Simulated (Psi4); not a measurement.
The Psi4 input:
```
memory 2 GB

molecule {
1 2
Cl   -0.00000000   -0.00000000   -0.07393369
H     0.00000000    0.00000000    1.25687273
}

set {
  basis cc-pvtz
  reference uhf
}

energy('scf')
print_variables()
```

Question: What total energy does HF/cc-pVTZ run with Psi4 give?

Answer: -459.683350 Ha

Question: Give the <S^2> at the level HF/cc-pVTZ.

Answer: 0.761

These values belong to the state on which the SCF converged, which isn't shown to be the lowest.
